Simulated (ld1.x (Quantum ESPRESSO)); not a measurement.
# Building the RRKJ potential for tin (Sn) (LDA (PZ), non-relativistic).

- Element: tin (Sn)
- Generator: ld1.x (Quantum ESPRESSO) 7.5
- Type: norm-conserving RRKJ (Kleinman–Bylander form)
- Functional: LDA (PZ)
- Relativity: non-relativistic
- Frozen core: [Kr]
- Valence charge: 14
- Reference configuration: 4d10 5s1 5p3
- Partial waves: 5s (bound): rc 1.55 bohr; 5p (bound): rc 2.00 bohr; 4d (bound): rc 1.15 bohr
- Local potential: all-electron potential smoothed inside 1.50 bohr (lloc = -2)
- Core correction: none

Q: Does this generation succeed?

A: No. ld1.x (Quantum ESPRESSO) 7.5 stopped with "compute_chi: n is too large": the Bessel-function wave could not be built (negative determinant in compute_phi), and the routine for χ then failed on it.

Timing: the calculation behind this lasted 0.08 s of wall time on one thread (processor not recorded).
